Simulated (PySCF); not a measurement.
How methods differ on the ionisation energy of U(91+)

U(91+) 1s1 [1s1/2^1, M_J = 1/2] → U(92+) (bare nucleus), as a difference of total energies. Computed with PySCF 2.14 in an uncontracted even-tempered set (14 s from 380 bohr⁻², ratio 2.4; 12 p from 500 bohr⁻², ratio 2.4; 3 d from 1500 bohr⁻², ratio 2.6; 3 f from 2300 bohr⁻², ratio 2.6), with the two-component X2C-1e Hamiltonian. "Screened" scales the spin-orbit matrix elements by Boettger's factors to mimic the two-electron term; Breit and QED terms are absent.

| method | ionisation energy (eV) | difference from reference (eV) |
| --- | --- | --- |
| GHF (screened spin-orbit) | 132087.6 | +271.4 |
| GHF (bare spin-orbit) | 132087.6 | +271.4 |

Reference: 131816.2 ± 0.5 eV (theoretical estimate listed by NIST; NIST Atomic Spectra Database, ionization energies).

For one electron Hartree-Fock is exact for this Hamiltonian up to the basis; QED and nuclear recoil make up the gap, and the density functionals add self-interaction.
